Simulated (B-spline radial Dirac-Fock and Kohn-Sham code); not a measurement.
## Elastic scattering of 2.09 keV electrons by neutral meitnerium

Model: relativistic (Dirac) partial waves in the static field of the Dirac-Fock atom with Furness-McCarthy exchange, without polarisation or absorption potentials. Program: a radial finite-basis atomic code.

```csv
θ (°),dσ/dΩ (a₀²/sr),Sherman function
5,72.0,0.000
10,12.8,-0.003
15,3.88,-0.011
20,1.77,-0.013
25,1.01,0.009
30,0.656,0.047
35,0.455,0.077
40,0.321,0.070
45,0.225,0.011
50,0.158,-0.102
55,0.119,-0.219
60,0.104,-0.236
65,0.106,-0.124
70,0.116,0.028
75,0.119,0.158
80,0.108,0.264
85,0.0816,0.366
90,0.0473,0.479
95,0.0190,0.509
100,0.0102,-0.498
105,0.0276,-0.633
110,0.0673,-0.364
115,0.115,-0.217
120,0.151,-0.131
125,0.159,-0.073
130,0.133,-0.025
135,0.0816,0.024
140,0.0280,0.097
145,0.00192,-0.620
150,0.0299,-0.278
155,0.125,-0.129
160,0.280,-0.078
165,0.468,-0.050
170,0.649,-0.030
175,0.779,-0.014
```

The total elastic cross section is 8.41 a₀², the first transport cross section 1.55 a₀² and the second, weighted with (3/2) sin²θ, 1.56 a₀². The mean deflection is ⟨1 − cos θ⟩ = 0.184, and 7.5 % of the collisions scatter beyond 90°.

On this grid of angles the cross section has minima near 60°, 100°, 145°.

Phase shifts modulo π (rad) for κ = −1 to −5: -0.763, -0.053, 1.074, -0.842, 0.646.

Values without a named source are computed, but for edge energies of neutral atoms, which are taken from tables.
